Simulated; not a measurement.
`CN(C)[Si]N` → `N[SiH]` + `C=NC` at 600 K and 1 bar (β-hydride elimination).

Isolated molecules relaxed with PBE0-D4/def2-TZVP; ΔE leaves out vibrations. CCSD(T)/CBS adds triple-zeta CCSD(T) − MP2 to the extrapolated MP2 energy (def2 sets, frozen cores). This one scheme is used for every species. Each species was taken in one conformer, which may not be the lowest.

```
     species  CCSD(T)/CBS energy (Eh)  H − E (kJ/mol)  S (J/(mol·K))
`CN(C)[Si]N`               -479.42289           352.2          446.2
    `N[SiH]`               -345.56329           117.4          286.7
      `C=NC`               -133.77870           215.0          312.3
```

H − E and S are ideal-gas, rigid-rotor, harmonic terms from PBE0-D4/def2-TZVP, for one conformer and one mirror image of each species. 1 Eh = 2625.50 kJ/mol, R = 8.31446 J/(mol·K).

Problem. By hand: ΔE, ΔH, ΔS and ΔG.

Solution. ΔE = (-345.56329) + (-133.77870) − (-479.42289) = 0.08090 Eh = 212.4 kJ/mol. Δ(H − E) = 117.4 + 215.0 − 352.2 = -19.8, so ΔH = 192.6 kJ/mol. ΔS = 286.7 + 312.3 − 446.2 = 152.8 J/(mol·K). ΔG = 192.6 − 600 × (152.8)/1000 = 100.9 kJ/mol.

Problem. By hand: the equilibrium constant, and the temperature at which ΔG would vanish if ΔH and ΔS stayed fixed.

Solution. log₁₀ K = −ΔG/(RT ln 10) = -8.8. ΔG = 0 at ΔH/ΔS = 1260 K.

The number of gas molecules changes by +1, which sets the sign of ΔS. A doubt of 5 kJ/mol in ΔE shifts log₁₀ K by 0.4 here. Other conformers and mirror images would add mixing entropy, several J/(mol·K) or more a flexible species. These are equilibria of isolated gas molecules and say nothing of rates. Largest T1 diagnostic: 0.015 (customary marks: 0.02 for closed shells, 0.045 for open ones).

Wall times of runs on species here (5 to 13 atoms): PBE0-D4/def2-TZVP relaxation (3 runs), 7 to 41 s each; PBE0-D4/def2-TZVP vibrational analysis (3 runs), 22 s to 3.4 min each. They ran on 2 to 4 threads of AMD EPYC 7R13 or Arm Neoverse V1 (where recorded). Some hosts were shared with other jobs. The program was a development build.
